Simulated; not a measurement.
Reactions of `CN[SiH](N)N`.

Program: an electronic-structure code. Geometries: PBE0-D4/def2-TZVP. ΔE: electronic, gas phase. CCSD(T)/CBS adds triple-zeta CCSD(T) − MP2 to the extrapolated MP2 energy (def2 sets, frozen cores). This one scheme is used for every species, atoms too. No spin–orbit coupling; open shells (•) take unrestricted orbitals. Spin–orbit coupling would lower the free atoms: a little for C, Si. For Ge outer-core shells are correlated without core-valence functions, so the limit isn't a true one: a few kJ/mol of doubt a bond, and 10 to 20 or more in all where bonds break to atoms. Scalar relativity is left out up to krypton. Each species was taken in one conformer, which may not be the lowest.

| reaction | HF/CBS(def2) (kJ/mol) | CCSD(T)/CBS(def2) (kJ/mol) |
| --- | --- | --- |
| `CN[SiH](N)N` → `NC[SiH](N)N` | 93 | 82 |
| `CN[SiH](N)N` → C• + 9 H• + 3 N• + Si• | 3521 | 5037 |
| `CN[SiH](N)N` → `[CH2]` (triplet) + `N[SiH](N)N` | 249 | 393 |
| `CN[SiH](N)N` + CH₃OH → `CO[SiH](N)N` + CH₃NH₂ | -59 | -48 |
| `CN[SiH](N)N` + `N=[CH][AlH][OH]` → `N=C[SiH](N)N` + `C[NH][AlH][OH]` | -31 | -30 |
| `CN[SiH](N)N` + H₂O → `CN[SiH](N)O` + NH₃ | -57 | -47 |
| `CN[SiH](N)N` → `C[NH]`• + `N[SiH]N`• | 332 | 461 |
| `CN[SiH](N)N` + `C[O][GeH3]` → `CO[SiH](N)N` + `C[NH][GeH3]` | -27 | -26 |
| `CN[SiH](N)N` + NH₃ → `N[SiH](N)N` + CH₃NH₂ | -6 | 2 |
| `CN[SiH](N)N` → `C[Si](N)(N)N` | -78 | -88 |

Largest T1 diagnostic: 0.014, for `N[SiH]N`•.

Wall-clock times of runs on species here (3 to 14 atoms): PBE0-D4/def2-TZVP relaxation (18 runs), 0.8 to 76 s each on 2 to 4 threads, plus one NVIDIA H100 GPU for one of the runs; PBE0-D4/def2-TZVP vibrational analysis (14 runs), 0.8 s to 3.5 min each on 2 to 4 threads. They ran on various AMD EPYC, Arm Neoverse and Intel Xeon processors (where recorded). Some hosts and some GPUs were shared, and the program was a development build.
